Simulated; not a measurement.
Reaction (formal exchange of groups at a C–O bond): `BOC=C` + ethane → `C=CCC` + `BO`

Computed with an electronic-structure code on PBE0-D4/def2-TZVP structures; ΔE is electronic, products minus reactants. CCSD(T)/CBS is the MP2 limit (def2-TZVPP, def2-QZVPP) plus CCSD(T) − MP2 in def2-TZVPP, frozen cores. This one scheme is used for every species. DFT in def2-TZVPP. One conformer a species, not always the lowest.

CCSD(T)/CBS gives -35.0 kJ/mol.

Another level gave -27.2 kJ/mol. Which?
A. MP2/def2-TZVPP
B. PBE0/def2-TZVPP
C. RPA@PBE/def2-TZVPP
D. BLYP-D4/def2-TZVPP

B. PBE0 -27.2, MP2/def2-TZVPP -38.5, BLYP-D4 -22.2, RPA@PBE/def2-TZVPP -32.1 kJ/mol.

Largest T1 diagnostic among the species: 0.014.

From BLYP to BHLYP (50 % exact exchange), in def2-TZVPP and without D4, ΔE moves by −6.2 kJ/mol. Leaving LDA and LC-ωPBE aside and taking each functional with its dispersion term where it has one, the values, not all of them listed here, spread over 10.7 kJ/mol, from PBE-QIDH to BLYP-D4.

CCSD(T)/CBS has its own doubt, a few kJ/mol and more with outer-core shells, so smaller differences from it don't rank the levels.

Wall times of runs on species here (5 to 12 atoms): BLYP-D4/def2-TZVPP single point (4 runs), 0.6 to 1.6 s each on 2 to 4 threads; CCSD(T)/def2-QZVPP single point (2 runs), 37 s to 4.8 min each on 2 threads. The processor wasn't recorded. The program was a development build.
